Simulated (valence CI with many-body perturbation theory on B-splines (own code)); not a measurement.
**Valence orbitals of Lv34+**

Computed by configuration interaction combined with many-body perturbation theory (CI+MBPT): four valence electrons over a frozen Dirac-Fock core [Xe] 4f14 5d10, a basis of 8 s, 8 p, 9 d, 9 f, 6 g, 3 h, 2 i functions for each j, with the one-electron correlation potential Σ1 (screened to all orders), the two-electron term Σ2, the three-electron term Σ3, Breit, model QED; selected single and double excitations, second order for the rest (own B-spline code, finite nucleus).

No measured spectrum was set against this ion. As an estimate, large intervals hold to a few tenths of a per cent, small ones and those within an open d or f shell to about a per cent. Core correlation moves these levels by up to 15000 cm⁻¹, and in measured spectra 5 to 20 % of such shifts remained as error; rates that hang on mixing are uncertain with them. The start configuration was taken from a lighter ion of the sequence.

These are the spectroscopic orbitals of the CI (the correlating ones are not listed), shaped by the core and the other valence electrons. h is the expectation value of the core's Dirac-Fock operator, without the valence repulsion; Σ1 is computed up to l = 3 at one energy for each symmetry, that of its lowest orbital but kept below the first core excitation, so for empty shells it is not the orbital's own correlation shift; Breit and QED include the response of the core.

```tsv
Orbital	h (hartree)	Σ1 (cm⁻¹)	Breit (cm⁻¹)	QED (cm⁻¹)	⟨r⟩ (bohr)
6s1/2	-41.142	-28839	9784	7035	0.7252
7s1/2	-26.465	-9668	4892	3507	1.126
8s1/2	-18.549	-4748	2750	2009	1.611
6p1/2	-38.996	-30869	14839	1570	0.7438
7p1/2	-25.326	-10218	7567	803	1.155
8p1/2	-17.867	-5037	4224	468	1.651
6p3/2	-34.445	-22562	5084	1529	0.8492
7p3/2	-22.967	-8587	2803	846	1.277
8p3/2	-16.463	-4411	2062	509	1.795
6d3/2	-31.231	-18253	4239	-285	0.8909
7d3/2	-21.169	-7741	2391	-152	1.343
8d3/2	-15.356	-4207	1481	-91.3	1.881
6d5/2	-30.495	-16494	2658	-35.0	0.9150
7d5/2	-20.765	-7201	1522	-14.1	1.371
8d5/2	-15.108	-3964	984	-7.0	1.913
5f5/2	-42.467	-26436	2304	-1135	0.5453
6f5/2	-26.572	-13619	1220	-419	0.9713
5f7/2	-42.023	-24937	196	-794	0.5536
6f7/2	-26.361	-13419	354	-283	0.9804
5g7/2	-33.321		-1322	-567	0.5786
5g9/2	-33.248		-2207	-476	0.5819
```

Among the shells of the start configuration 5f2 6s2, Σ1 is largest in size for 6s1/2, where it is 0.32 % of h.

Lowest root of each symmetry, sizes in configuration state functions:

```tsv
J	Parity	Roots	Reference	Variational	Second order	Change by selected CI (cm⁻¹)	Change by second order (cm⁻¹)
0	even	3	27	9119	50623	-11614	-4
1	even	4	50	20364	172593	-7485	-8
2	even	9	89	24701	315796	-8983	-20
3	even	9	86	23477	401682	-7875	-61
4	even	10	96	24202	447185	-7266	-33
5	even	9	72	23229	452764	-6138	-45
6	even	7	60	23518	424207	-6650	-45
7	even	5	33	23219	357010	-6542	-36
8	even	5	22	23650	292256	-6594	-12
9	even	2	7	16895	190037	-6282	-10
10	even	2	3	12528	164658	-6619	-7
1	odd	2	26	18228	267858	-9412	-13
2	odd	3	36	24803	374171	-10169	-16
3	odd	2	38	28133	460200	-11382	-29
4	odd	3	37	28867	451957	-7099	-17
5	odd	3	32	28795	479019	-8726	-17
6	odd	2	22	26921	394520	-7410	-30
7	odd	1	13	22037	329155	-8144	-37
```

Time and hardware: the calculation behind this needed 5.3 min (wall time) on one thread of Intel Xeon 6975P-C (Granite Rapids). The host was shared, so the time is rough.
